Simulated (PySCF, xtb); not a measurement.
Al(H)(Cl)2(SH2) (AlCl₂H₃S), SMILES S.[Cl][AlH][Cl] (of its parts, which are bonded in the computed structure), neutral, multiplicity 1.

Harmonic wavenumbers (cm⁻¹) from GFN2-xTB in xtb at its own minimum, in rising order: 73, 104, 115, 145, 207, 328, 357, 458, 549, 567, 620, 1124, 1871, 2406, 2431.

Problem. What does PBE0-D3(BJ)/def2-SVP in PySCF 2.14.0 give at its own minimum? (An estimate is asked for; the answer gives what the named calculation found.)

Solution. 62, 102, 130, 167, 248, 408, 457, 477, 558, 586, 675, 1176, 1997, 2698, 2720. Paired by order, the mean absolute difference is 76 cm⁻¹ and the zero-point energies are 16.2 and 17.8 kcal/mol.
